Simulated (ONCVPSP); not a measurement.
## V (Z = 23): ONCV pseudisation with PBEsol, scalar-relativistic reference atom.

- Element: vanadium (V)
- Generator: ONCVPSP 4.0.1
- Type: optimised norm-conserving Vanderbilt (ONCV)
- Functional: PBEsol
- Relativity: scalar-relativistic
- Frozen core: [Ar]
- Valence charge: 5
- Reference configuration: 3d3 (charge +2)
- Partial waves: s scattering state at 0.16 Ha: rc 1.30 bohr, ncon 4, nbas 8, qcut 5.3 1/bohr, 2 projectors, debl 0.8 Ha; p scattering state at 0.26 Ha: rc 1.55 bohr, ncon 4, nbas 7, qcut 6.2 1/bohr, 2 projectors, debl 3.1 Ha; 3d: rc 1.60 bohr, ncon 5, nbas 10, qcut 8.6 1/bohr, 2 projectors, debl 2.8 Ha
- Local potential: polynomial inside 0.90 bohr (lpopt 5, dvloc0 4 Ha)
- Core correction: Teter function, fcfact 2.75, rcfact 1.45

All-electron outer shells of the reference configuration (PBEsol, scalar-relativistic, ld1.x):

```tsv
shell	level (eV)	outermost node (bohr)	outermost maximum (bohr)
3d	-21.27	–	0.88
```

Q: Does this generation succeed?

A: No. ONCVPSP 4.0.1 stopped with "ERROR pspot: first pseudo wave function has node, program will stop": the optimised pseudo-wave of the first projector has a node, so the radial equation cannot be inverted for a potential. It happened in the s channel.

The ONCVPSP run behind this lasted 0.43 s of wall time on one thread (processor not recorded).
